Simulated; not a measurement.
Born–Oppenheimer molecular dynamics of ClH3O3Si (8 atoms, charge 0, multiplicity 1). It goes on from the last frame of an earlier run, with new velocities.

The calculation used an electronic-structure code, RKS PBE/STO-3G.

* ensemble: NVT, Langevin thermostat
* time step: 0.5 fs
* steps asked: 166
* set temperature: 3000 K
* friction: 0.01 /fs
* seed: 301265

First frame:

```xyz
8
Properties=species:S:1:pos:R:3
Si -0.105 0.268 -0.124
Cl 0.043 0.175 2.128
O 1.463 0.379 -1.016
H 1.803 0.946 -0.206
O -1.348 1.192 -0.907
H -1.871 0.720 -1.657
O -0.464 -1.312 -0.689
H -0.571 -2.008 0.182
```

Task: What does the run give?

Result: The run went to its last step.

- steps done: 166
- time covered: 83 fs
- mean temperature over the second half: 2241 K
- spread of the potential energy over the second half: 63.8 meV per atom
- mean potential energy of the second half above the start: 69.9 meV per atom

The mean temperature of the second half is 25 % below the set value. A run of 0.083 ps of so small a system gives no equilibrium averages. Limits of this set-up: minimal basis.

Task: What happens to the structure?

Result: No bond is clearly made or broken; grazing contacts change: O3–H4 1.04 → 1.29 Å. It ends as ClH2O3Si + H. Pairs count as bonded within 1.25 times the sum of covalent radii (0.12 Å more for H–H). Another seed would give other details.

Task: How do temperature and energy run in time?

Result: 
```csv
time (fs),T (K),potential energy less start (eV)
0,2625,0.000
4,1874,1.088
8,2235,0.736
12,1650,1.645
16,2881,0.381
20,3226,-0.050
24,3307,0.469
28,3130,0.270
32,1683,1.602
36,3073,0.272
40,3286,0.011
44,2786,0.430
48,2509,0.673
52,1780,1.388
56,2152,0.720
60,1601,1.112
64,1822,0.634
68,2792,0.146
72,1386,0.992
76,2379,0.076
80,2553,-0.017
```

Time of the run: 5 min on 1 thread of Arm Neoverse V1 (shared host), peak memory 0.087 GiB.
